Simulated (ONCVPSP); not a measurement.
Configuration tests for Hg (Z = 80) (ONCV)

ONCVPSP 4.0.1 input, shortened (lines: element, Z, core and valence counts, functional; n l f; lmax; l rc ep ncon nbas qcut; lloc lpopt rc5 dvloc0; l nproj debl; icmod fcfact rcfact), PBE, fully relativistic:

```
  Hg 80.00   10    5        4      upf
    1    0    2.00
    2    0    2.00
    2    1    6.00
    3    0    2.00
    3    1    6.00
    3    2   10.00
    4    0    2.00
    4    1    6.00
    4    2   10.00
    4    3   14.00
    5    0    2.00
    5    1    6.00
    5    2   10.00
    6    0    1.50
    6    1    0.50
    2
    0    1.65    0.00    4    7    9.00
    1    1.70    0.00    4    7    6.50
    2    1.50    0.00    4    9    6.60
    4    5    1.45    0.00
    0    3    0.90
    1    2    1.00
    2    2    0.40
    0    0.00    0.00
```

Open shells are filled in proportion to 2j + 1.

Energies are relative to the spin-unpolarised reference configuration 5s2 5p6 5d10 6s1.5 6p0.5; without spin polarisation the order of configurations can differ from experiment. Not all tests gave a result: 1 of 4 tests not solved or not reliable.

| valence configuration | charge | ΔE all-electron (eV) | error AE − PS (meV) |
| --- | --- | --- | --- |
| 5s2 5p6 5d10 6s2 6p0 | 0 | -2.916 | -0.1 |
| 5s2 5p6 5d10 6s1 6p0 | +1 | 7.786 | -0.2 |
| 5s2 5p6 5d9 6s2 6p0 | +1 | 12.623 | -2.7 |

Time and hardware: the ONCVPSP run behind this took 7.6 s (wall time) on one thread (processor not recorded).
